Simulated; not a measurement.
Problem. The mean radii <r> (bohr) of the occupied orbitals of an atom or ion are listed with their occupations. Calculated with a radial shooting solver on a logarithmic mesh with Libxc functionals: non-relativistic Kohn-Sham, LB94 model potential, spin-polarised, spherical densities, point nucleus.

| orbital | occ. | <r> |
|---|---|---|
| 1s up | 1 | 0.01526 |
| 1s down | 1 | 0.01526 |
| 2s up | 1 | 0.06364 |
| 2s down | 1 | 0.06364 |
| 2p up | 3 | 0.05360 |
| 2p down | 3 | 0.05360 |
| 3s up | 1 | 0.1573 |
| 3s down | 1 | 0.1573 |
| 3p up | 3 | 0.1488 |
| 3p down | 3 | 0.1488 |
| 3d up | 5 | 0.1285 |
| 3d down | 5 | 0.1285 |
| 4s up | 1 | 0.3292 |
| 4s down | 1 | 0.3293 |
| 4p up | 3 | 0.3268 |
| 4p down | 3 | 0.3269 |
| 4d up | 5 | 0.3190 |
| 4d down | 5 | 0.3191 |
| 4f up | 7 | 0.2978 |
| 4f down | 7 | 0.2979 |
| 5s up | 1 | 0.6133 |
| 5s down | 1 | 0.6126 |
| 5p up | 3 | 0.6233 |
| 5p down | 2 | 0.6225 |

Name the element and its charge. Open shells, if any, are filled with parallel spins first.

Solution. Z = 99, einsteinium, charge +32: Es32+ in [Kr] 4d10 4f14 5s2 5p5. The 1s radius gives Z: for a bare nucleus <r> = 1.5/Z, 0.01515 bohr for Z = 99, and screening makes it slightly larger (0.01526 here). The occupations add up to 67, and the charge is Z minus that.

Cost: the calculation behind this needed 0.26 s of wall time on one thread (processor not recorded).
